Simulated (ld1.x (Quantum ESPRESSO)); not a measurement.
# Pseudopotential generation for neptunium (Np): TM, revPBE, scalar-relativistic.

- Element: neptunium (Np)
- Generator: ld1.x (Quantum ESPRESSO) 7.5
- Type: norm-conserving Troullier–Martins (Kleinman–Bylander form)
- Functional: revPBE
- Relativity: scalar-relativistic
- Frozen core: [Rn]
- Valence charge: 7
- Reference configuration: 5f4 6d1 7s2 7p0
- Partial waves: 7s (bound): rc 2.85 bohr; 6d (bound): rc 3.40 bohr; 5f (bound): rc 1.40 bohr; 7p (bound, empty): rc 4.15 bohr
- Local potential: the p channel
- Core correction: none

All-electron outer shells of the reference configuration (revPBE, scalar-relativistic, ld1.x):

| shell | level (eV) | outermost node (bohr) | outermost maximum (bohr) |
| --- | --- | --- | --- |
| 6s | -49.93 | 0.76 | 1.32 |
| 6p | -23.97 | 0.87 | 1.58 |
| 7s | -4.25 | 1.71 | 3.42 |
| 5f | -4.25 | 0.43 | 1.02 |
| 6d | -2.22 | 1.05 | 2.35 |
| 7p | -1.12 | 2.17 | 4.92 |

Q: Estimate the cutoffs (Ry, on a coarse ladder) from which the occupation-weighted sum of valence levels, in a spherical-Bessel basis at the reference potential, stays within 10 and 1 mRy of its value at 400 Ry.

A: 110 Ry and 140 Ry.

Q: What does a ghost test show?

A: No extra level below or beside the all-electron valence levels (s, d, f, p tested). The logarithmic derivative shows an extra or strongly shifted pseudo pole above the reference energy (s near 1.52 Ry).

Q: Which valence shell sets the plane-wave cutoff?

A: 5f: its level needs 120 Ry to come within 1 mRy, against 15 Ry for 7s.

Its largest configuration-test error is +414 meV (5f4 6d0 7s0 7p0). 1 of 7 tests not solved or not reliable. Not counted: 5f5 6d0 7s2 7p0 (solver errors, printed error -280 eV).

Time and hardware: the calculation behind this needed 2.8 s on one thread (processor not recorded).
